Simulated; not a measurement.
Results of a calculation; reference values are marked as such.
Cd+, 47 electrons, occupied as [Kr] 4d10 5s1. Level of theory: non-relativistic Kohn-Sham, BP86, spin-unpolarised, spherical densities, point nucleus; relativity is left out, which matters for an element this heavy (a radial shooting solver on a logarithmic mesh with Libxc functionals).

Normalised radial functions P(r) = r R(r), r in bohr:

r	3p	3d	4d
0.001409	0.0024	0.0000	0.0000
0.001895	0.0043	0.0000	0.0000
0.002548	0.0076	0.0000	0.0000
0.003425	0.0134	0.0001	0.0000
0.004568	0.0232	0.0003	0.0001
0.006142	0.0404	0.0006	0.0002
0.008258	0.0694	0.0015	0.0005
0.0111	0.1171	0.0035	0.0012
0.01493	0.1930	0.0081	0.0028
0.02007	0.3078	0.0181	0.0063
0.02698	0.4696	0.0396	0.0138
0.03628	0.6737	0.0838	0.0291
0.04877	0.8854	0.1695	0.0587
0.06505	1.0194	0.3186	0.1099
0.08746	0.9502	0.5670	0.1937
0.1176	0.5328	0.9199	0.3084
0.1581	-0.2522	1.3293	0.4280
0.2126	-1.1698	1.6652	0.4888
0.2858	-1.7688	1.7508	0.4013
0.3842	-1.7094	1.4855	0.1077
0.5166	-1.1177	0.9687	-0.3392
0.6945	-0.4785	0.4570	-0.7599
0.9263	-0.1294	0.1492	-0.9515
1.245	-0.0183	0.0286	-0.8689
1.674	-0.0012	0.0029	-0.6200
2.251	0.0000	0.0001	-0.3537
3.027	0.0000	0.0000	-0.1571
4.069	0.0000	0.0000	-0.0503
5.471	0.0000	0.0000	-0.0103
7.355	0.0000	0.0000	-0.0012
9.889	0.0000	0.0000	-0.0001

3p: eigenvalue -597.90 eV, 1 radial node at r = 0.145 bohr, <r> = 0.363 bohr, 90 % of the charge inside 0.545 bohr. 3d: eigenvalue -408.06 eV, 0 radial nodes, <r> = 0.335 bohr, 90 % of the charge inside 0.528 bohr. 4d: eigenvalue -21.284 eV, 1 radial node at r = 0.415 bohr, <r> = 1.26 bohr, 90 % of the charge inside 2.00 bohr.

The calculation behind this took 0.15 s (wall time) on one thread (processor not recorded).
